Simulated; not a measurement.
A geometry optimisation was started from the structure below. Ge2H9Si2 (charge +1), drawn as [SiH2+][Ge@H]([SiH3])[GeH3].

```xyz
13

Si    -0.3446     2.2326     0.6899
Si    -1.7623    -1.1654    -0.1213
Ge     2.0393    -0.6723    -0.0860
Ge    -0.0691     0.3339    -0.6005
H     -0.3380     2.1280     2.1564
H     -0.5269     3.5405     0.0435
H     -1.5834    -2.3784    -0.9327
H     -1.7095    -1.5154     1.3058
H     -3.0612    -0.5495    -0.4299
H      3.1782     0.3312    -0.3993
H      2.2195    -1.9524    -0.9411
H      2.0729    -1.0439     1.4183
H     -0.1149     0.7110    -2.1031
```
Charge +1, spin multiplicity 1.

The numbers are results of PBE0/def2-TZVP, restricted, not measurements.

After 36 energy evaluations the energy has fallen by 22.3 kcal/mol and it rearranges. Against the intended bonding: Newly counted as bonds: Si1–Ge3 (3.84 → 2.37 Å), Ge4–H11 (3.25 → 1.77 Å). The end point (C1): minimum.

Final geometry:
Distances (Å): Si1–Ge3 2.366, Si1–Ge4 2.386, Si1–H5 1.475, Si1–H6 1.475, Si2–Ge4 2.406, Si2–H7 1.478, Si2–H8 1.479, Si2–H9 1.480, Ge3–Ge4 2.824, Ge3–H10 1.526, Ge3–H11 1.753, Ge3–H12 1.527, Ge4–H11 1.766, Ge4–H13 1.535; angles (°): Ge3–Si1–Ge4 72.9, Ge3–Si1–H5 113.5, Ge3–Si1–H6 114.5, Ge4–Si1–H5 115.1, Ge4–Si1–H6 115.0, H5–Si1–H6 117.9, Ge4–Si2–H7 106.7, Ge4–Si2–H8 105.4, Ge4–Si2–H9 103.8, H7–Si2–H8 113.4, H7–Si2–H9 113.6, H8–Si2–H9 112.9, Si1–Ge3–Ge4 53.9, Si1–Ge3–H10 121.4, Si1–Ge3–H11 90.5, Si1–Ge3–H12 120.7, Ge4–Ge3–H10 111.3, Ge4–Ge3–H11 36.8, Ge4–Ge3–H12 114.0, H10–Ge3–H11 96.4, H10–Ge3–H12 116.7, H11–Ge3–H12 94.6, Si1–Ge4–Si2 126.5, Si1–Ge4–Ge3 53.2, Si1–Ge4–H11 89.6, Si1–Ge4–H13 111.5, Si2–Ge4–Ge3 119.6, Si2–Ge4–H11 97.8, Si2–Ge4–H13 120.8, Ge3–Ge4–H11 36.5, Ge3–Ge4–H13 103.1, H11–Ge4–H13 93.5, Ge3–H11–Ge4 106.7.

Another start of this set ends 0.90 kcal/mol lower at this level (bonds 1 Ge–Ge, 5 Ge–H, 1 Ge–Si, 5 H–Si, 1 Si–Si; C1). On the way the run lingered on a plateau 16.8 kcal/mol above its end. Bonds are judged by distance (1.2 times the sum of covalent radii, 1.32 for bridging hydrogen, 1.5 where pieces are held stiffly; atoms across a flat four-ring of two O, N, S or halogen bridges, and doubly bridged s-block atoms, are not joined).
